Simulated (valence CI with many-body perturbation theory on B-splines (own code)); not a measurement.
Valence orbitals of At LXII

Calculated by relativistic CI+MBPT: six valence electrons over a frozen Dirac-Fock core [Ar], a basis of 7 s, 7 p, 8 d, 6 f, 4 g, 1 h functions for each j, with the one-electron correlation potential Σ1 (screened to all orders), the two-electron term Σ2, the three-electron term Σ3, Breit, model QED; selected single and double excitations, second order for the rest, scaled by the run's own slope (own B-spline code, finite nucleus).

The last digits are not significant, and no measured levels were compared; by estimate large intervals hold to a few tenths of a per cent, small ones and those within an open d or f shell to about a per cent. Core correlation moves these levels by up to 19000 cm⁻¹, and in measured spectra 5 to 20 % of such shifts remained as error; rates that hang on mixing are uncertain with them. Among the levels kept, up to 1100 cm⁻¹ of a level comes from second order outside the variational space, and about a tenth of that is noise between levels of different J, which matters for small intervals. The list stops below the first excitations out of the core. Only levels of the ground parity were solved; by the run's estimate the other parity begins above the list, which can be wrong where configurations are misplaced.

These are the spectroscopic orbitals of the CI (the correlating ones are not listed), shaped by the core and the other valence electrons. h is the expectation value of the core's Dirac-Fock operator, without the valence repulsion; Σ1 is computed up to l = 3 at one energy for each symmetry, that of its lowest orbital but kept below the first core excitation, so for empty shells it is not the orbital's own correlation shift; Breit and QED include the response of the core, and the two lowest orbitals of each symmetry also the frequency dependence of Breit exchange, which makes a step in that column.

```
Orbital  h (hartree)  Σ1 (cm⁻¹)  Breit (cm⁻¹)  QED (cm⁻¹)  ⟨r⟩ (bohr)
  4s1/2      -169.42      -8548         26286       20739      0.3100
  5s1/2      -104.18      -3295         12731       10302      0.5046
  6s1/2      -70.492      -1656          6954        5766      0.7488
  4p1/2      -165.44     -11069         41724        1917      0.3037
  5p1/2       -102.2      -4043         20651         981      0.5009
  6p1/2      -69.369      -1998         11358         557      0.7480
  4p3/2      -155.81      -9750         22270        3289      0.3243
  5p3/2      -97.491      -3802         11277        1693      0.5263
  6p3/2      -66.721      -1924          7100         967      0.7785
  3d3/2      -278.27     -22163         53403       -3285      0.1410
  4d3/2      -150.63     -11277         20138        -889      0.3035
  5d3/2      -94.949      -4398          9845        -393      0.5122
  3d5/2      -272.72     -18992         28839        -433      0.1454
  4d5/2      -148.48     -10449         10922         123      0.3089
  5d5/2      -93.873      -4005          5324         102      0.5188
  4f5/2      -143.81     -27886          3545        -763      0.2734
  5f5/2        -91.7     -10981          1573        -362      0.4875
  4f7/2      -142.99     -20481           585        -305      0.2759
  5f7/2      -91.264      -8075           370        -129      0.4905
  5g7/2       -89.94                      313        -113      0.4375
  5g9/2      -89.726                    -20.0         2.5      0.4390
```

Among the shells of the start configuration 3d6, Σ1 is largest in size for 3d3/2, where it is 0.036 % of h.

Lowest root of each symmetry, sizes in configuration state functions:

```json
{"J": "0", "Parity": "even", "Roots": "4", "Reference": "26", "Variational": "15259", "Second order": "129671", "Change by selected CI (cm⁻¹)": "-39846", "Change by second order (cm⁻¹)": "-5"}
{"J": "1", "Parity": "even", "Roots": "4", "Reference": "60", "Variational": "31697", "Second order": "320273", "Change by selected CI (cm⁻¹)": "-33062", "Change by second order (cm⁻¹)": "-52"}
{"J": "2", "Parity": "even", "Roots": "7", "Reference": "86", "Variational": "31360", "Second order": "211379", "Change by selected CI (cm⁻¹)": "-34954", "Change by second order (cm⁻¹)": "-460"}
{"J": "3", "Parity": "even", "Roots": "6", "Reference": "88", "Variational": "30427", "Second order": "439177", "Change by selected CI (cm⁻¹)": "-31202", "Change by second order (cm⁻¹)": "-735"}
{"J": "4", "Parity": "even", "Roots": "7", "Reference": "77", "Variational": "32007", "Second order": "472915", "Change by selected CI (cm⁻¹)": "-32562", "Change by second order (cm⁻¹)": "-936"}
{"J": "5", "Parity": "even", "Roots": "2", "Reference": "52", "Variational": "28594", "Second order": "39656", "Change by selected CI (cm⁻¹)": "-32498", "Change by second order (cm⁻¹)": "-599"}
{"J": "6", "Parity": "even", "Roots": "2", "Reference": "31", "Variational": "29042", "Second order": "25794", "Change by selected CI (cm⁻¹)": "-32189", "Change by second order (cm⁻¹)": "-241"}
```

The run behind this took 4.8 min of wall time on one thread of Intel Xeon at 2.3 GHz. The host was shared, so the time is rough.
